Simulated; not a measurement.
Reactions of `C[SiH2]C=N`.

Computed with an electronic-structure code on PBE0-D4/def2-TZVP structures; ΔE is electronic, products minus reactants. CBS: MP2 limit from def2 TZ/QZ plus the TZ coupled-cluster correction, frozen cores. This one scheme is used for every species. DFT in def2-TZVPP. For Se outer-core shells are correlated without core-valence functions, which leaves a few kJ/mol of doubt a bond. Scalar relativity is left out up to krypton. One conformer a species, not always the lowest.

```csv
reaction,CCSD(T)/CBS(def2) (kcal/mol)
`C[SiH2]C=N` + `N=CS` → `CSC=N` + `N=C[SiH3]`,9.0
`C[SiH2]C=N` + `O=C[SeH]` → `C[SiH2][Se]C=O` + `C=N`,-18.6
`C[SiH2]C=N` + `O[SiH3]` → `C[SiH2]O[SiH3]` + `C=N`,?
`C[SiH2]C=N` + `O[SiH2]F` → `C[SiH2]O[SiH2]F` + `C=N`,-29.5
`C[SiH2]C=N` + `BCl` → `C[SiH2]BCl` + `C=N`,1.8
`C[SiH2]C=N` + BH₃ → `B[SiH2]C=N` + CH₄,2.5
`C[SiH2]C=N` + `[CH3][AlH2]` → `C[SiH2][CH2][AlH2]` + `C=N`,-5.6
`C[SiH2]C=N` + PH₃ → `C[SiH2]P` + `C=N`,?
`C[SiH2]C=N` + `OCF` → `N=COCF` + `C[SiH3]`,?
`C[SiH2]C=N` + `O[Si]Cl` → `CO[Si]Cl` + `N=C[SiH3]`,23.1
```

Fill in the missing values. (Estimate.)

Computed: `C[SiH2]C=N` + `O[SiH3]` → `C[SiH2]O[SiH3]` + `C=N`: -29.6 kcal/mol; `C[SiH2]C=N` + PH₃ → `C[SiH2]P` + `C=N`: -7.6 kcal/mol; `C[SiH2]C=N` + `OCF` → `N=COCF` + `C[SiH3]`: +5.5 kcal/mol.

Largest T1 diagnostic: 0.015, for `O=C[SeH]`.

Wall times of runs on species here (4 to 13 atoms): PBE0-D4/def2-TZVPP single point (25 runs), 0.25 to 6.5 s each; PBE0-D4/def2-TZVP vibrational analysis (22 runs), 1.7 s to 6.1 min each. They ran on 2 to 4 threads of various AMD EPYC, Arm Neoverse and Intel Xeon processors (where recorded). Some hosts were shared, so the times are rough. The program was a development build.
